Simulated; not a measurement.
Several starts with the same atoms were relaxed. [CH3]−. Multiplicity 1 throughout.

Level of theory: frozen-core CCSD(T)/def2-TZVPD, restricted.

```csv
,start,first stationary point,final structure,point group,ΔE (kcal/mol)
A,T-shaped,minimum,"same bonds, pyramidal, angles summing to 314°",C3v,0.0
B,"pyramidal, angles summing to 284°",minimum,"same bonds, pyramidal, angles summing to 314°",C3v,0.0
C,trigonal planar,first-order saddle (D3h; trigonal planar; against the end: sorted bond angles differing by up to 15°),"same bonds, pyramidal, angles summing to 314°",C3v,0.0
```

A symmetric start tends to keep its symmetry and may stop on a saddle point; such points were followed down their imaginary modes. ΔE is the electronic energy of the final structure above the lowest one found. Bonds are judged by distance (1.2 times the sum of covalent radii, 1.32 for bridging hydrogen, 1.5 where pieces are held stiffly; atoms across a flat four-ring of two O, N, S or halogen bridges, and doubly bridged s-block atoms, are not joined). An optimiser finds the nearest stationary point, so a lower structure may exist.
A: The run left the plane of its flat start without a push: numerical noise or an electronic solution of lower symmetry broke it.
